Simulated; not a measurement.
Isolated molecules relaxed with PBE0-D4/def2-TZVP; ΔE leaves out vibrations. CCSD(T)/CBS is the MP2 limit (def2-TZVPP, def2-QZVPP) plus CCSD(T) − MP2 in def2-TZVPP, frozen cores. This one scheme is used for every species. DFT in def2-TZVPP. Each species was taken in one conformer, which may not be the lowest.

`CCCN` + `[AlH2][SH]` → `CCC[S][AlH2]` + NH₃  (substitution at a C–N bond)

`CCCN`:

Z-matrix (Å, degrees):
```
C
C 1 1.519
H 1 1.094 2 111.1
H 1 1.092 2 111.7 3 120.2
H 1 1.094 2 111.1 3 -119.6
C 2 1.523 1 112.8 3 59.8
H 2 1.097 1 109.9 3 -62.0
H 2 1.097 1 109.9 3 -178.5
N 6 1.452 2 116.2 1 180.0
H 6 1.096 2 109.2 1 -57.6
H 6 1.096 2 109.2 1 57.6
H 9 1.013 6 110.3 2 58.8
H 9 1.013 6 110.3 2 -58.7
```

`[AlH2][SH]`:

```xyz
5

Al   -0.598   -0.007   -0.259
S     1.388    0.793    0.158
H    -1.536    0.875   -1.173
H    -1.003   -1.404    0.359
H     1.748   -0.258    0.915
```

`CCC[S][AlH2]`:

Z-matrix (Å, degrees):
```
C
C 1 1.520
H 1 1.093 2 111.2
H 1 1.093 2 111.2 3 120.0
H 1 1.092 2 111.1 3 -120.0
C 2 1.516 1 111.9 3 -60.4
H 2 1.094 1 110.4 3 61.4
H 2 1.095 1 110.0 3 178.3
S 6 1.830 2 113.1 1 175.7
H 6 1.092 2 110.7 1 -61.0
H 6 1.093 2 110.6 1 57.7
Al 9 2.168 6 101.6 2 88.4
H 12 1.580 9 118.0 6 -177.9
H 12 1.586 9 117.5 6 2.8
```

NH₃:

Cartesian coordinates in Å:
```
N 0.151 0.008 -0.238
H 0.014 -0.941 0.090
H 0.604 0.518 0.510
H -0.768 0.415 -0.361
```

| level | ΔE (eV) |
| --- | --- |
| PBE-D4 | -0.24 |
| MP2/CBS(def2) | -0.31 |

**Question.** What does CCSD(T)/CBS give? (Estimate.)

**Answer.** The program gave: -0.24 eV. The listed levels differ from it by 0.00, -0.07 eV.

Largest T1 diagnostic among the species: 0.011.

In def2-TZVPP, CCSD(T) changes the Hartree–Fock value by −0.14 eV (the triples alone add −0.04 eV) and MP2 changes it by −0.21 eV. The D4 term adds −0.08 eV with B3LYP and −0.05 eV with PBE0; it sums over pairs of atoms, weighted by their polarisabilities, and B3LYP, whose exchange is more repulsive, gets the larger term.

B3LYP here is the variant with VWN-RPA as its local correlation; programs differ in this.

CCSD(T)/CBS has its own doubt, a few kJ/mol and more with outer-core shells, so smaller differences from it don't rank the levels.

Wall times of runs on species here (4 to 14 atoms): PBE0-D4/def2-TZVPP single point (4 runs), 0.46 to 4.9 s each on 2 to 4 threads; PBE-D4/def2-TZVPP single point (4 runs), 1.1 to 3.9 s each on 2 to 4 threads; PBE0-D4/def2-TZVP relaxation (4 runs), 2.4 to 49 s each on 2 to 4 threads; PBE0-D4/def2-TZVP vibrational analysis (3 runs), 7.5 s to 1.7 min each on 2 to 4 threads; CCSD(T)/def2-QZVPP single point (2 runs), 10 to 59 s each on 2 threads; CCSD(T)/def2-TZVPP single point (4 runs), 1.6 s to 15 min each on 2 to 4 threads. They ran on various AMD EPYC and Arm Neoverse processors (where recorded). Some hosts were shared, and the program was a development build.
